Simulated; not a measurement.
In(NHMe2)H3 (C2H10InN), 14 atoms. Hardware: 4 threads of Arm Neoverse V1 on a shared host.

In the def2 sets In takes a core potential; there is no spin–orbit coupling.

(1) How many basis functions does each of these runs have, and roughly what does it cost? PBE0-D4/def2-TZVP, charge 0 singlet, energy and forces, from earlier orbitals; ωB97M-V/def2-TZVP, charge 0 singlet, energy, from earlier orbitals; PBE-D4/def2-SVP, charge 0 singlet, relaxation, 6 steps; B97M-V/def2-TZVP, charge 1 doublet at the geometry of the charge 0 singlet, energy, from earlier orbitals; PBE0-D4/def2-TZVPD, charge 0 singlet, energy, from earlier orbitals; PBE0-D4/def2-TZVPD, charge -1 doublet at the geometry of the charge 0 singlet, energy; r2SCAN-D4/def2-TZVP, charge 0 triplet at the geometry of the charge 0 singlet, energy, from earlier orbitals; PBE-D4/def2-TZVPD, charge 0 singlet, energy, from earlier orbitals; B97M-V/def2-TZVP, charge 0 singlet, energy, from earlier orbitals; LC-ωPBE/def2-TZVP, charge 0 singlet, energy, from earlier orbitals; PBE0-D4/def2-TZVP, charge 1 doublet at the geometry of the charge 0 singlet, energy; B97M-V/def2-TZVPD, charge -1 doublet at the geometry of the charge 0 singlet, energy, from earlier orbitals.

Results:

(1) Other jobs shared the machine, so times can vary by a factor of up to 3. A dash marks memory too small to be measured apart from the calling script's.

```json
{"run": "LC-ωPBE/def2-TZVP, charge 0 singlet, energy, from earlier orbitals", "functions": "203", "fitting or Cholesky vectors": "1343", "wall time": "2.7 s", "peak host memory (GiB)": "–"}
{"run": "PBE-D4/def2-TZVPD, charge 0 singlet, energy, from earlier orbitals", "functions": "257", "fitting or Cholesky vectors": "1468", "wall time": "3.4 s", "peak host memory (GiB)": "–"}
{"run": "PBE0-D4/def2-TZVP, charge 0 singlet, energy and forces, from earlier orbitals", "functions": "203", "fitting or Cholesky vectors": "1436", "wall time": "4.5 s", "peak host memory (GiB)": "–"}
{"run": "PBE0-D4/def2-TZVPD, charge 0 singlet, energy, from earlier orbitals", "functions": "257", "fitting or Cholesky vectors": "1550", "wall time": "4.5 s", "peak host memory (GiB)": "0.68"}
{"run": "PBE-D4/def2-SVP, charge 0 singlet, relaxation, 6 steps", "functions": "118", "fitting or Cholesky vectors": "1384", "wall time": "7 s", "peak host memory (GiB)": "–"}
{"run": "ωB97M-V/def2-TZVP, charge 0 singlet, energy, from earlier orbitals", "functions": "203", "fitting or Cholesky vectors": "1379", "wall time": "10 s", "peak host memory (GiB)": "0.64"}
{"run": "B97M-V/def2-TZVP, charge 0 singlet, energy, from earlier orbitals", "functions": "203", "fitting or Cholesky vectors": "1343", "wall time": "11 s", "peak host memory (GiB)": "–"}
{"run": "PBE0-D4/def2-TZVP, charge 1 doublet at the geometry of the charge 0 singlet, energy", "functions": "203", "fitting or Cholesky vectors": "1436", "wall time": "17 s", "peak host memory (GiB)": "0.93"}
{"run": "PBE0-D4/def2-TZVPD, charge -1 doublet at the geometry of the charge 0 singlet, energy", "functions": "257", "fitting or Cholesky vectors": "1550", "wall time": "18 s", "peak host memory (GiB)": "0.96"}
{"run": "B97M-V/def2-TZVP, charge 1 doublet at the geometry of the charge 0 singlet, energy, from earlier orbitals", "functions": "203", "fitting or Cholesky vectors": "1343", "wall time": "24 s", "peak host memory (GiB)": "0.56"}
{"run": "r2SCAN-D4/def2-TZVP, charge 0 triplet at the geometry of the charge 0 singlet, energy, from earlier orbitals", "functions": "203", "fitting or Cholesky vectors": "1343", "wall time": "24 s", "peak host memory (GiB)": "0.66"}
{"run": "B97M-V/def2-TZVPD, charge -1 doublet at the geometry of the charge 0 singlet, energy, from earlier orbitals", "functions": "257", "fitting or Cholesky vectors": "1468", "wall time": "91 s", "peak host memory (GiB)": "1.2"}
```
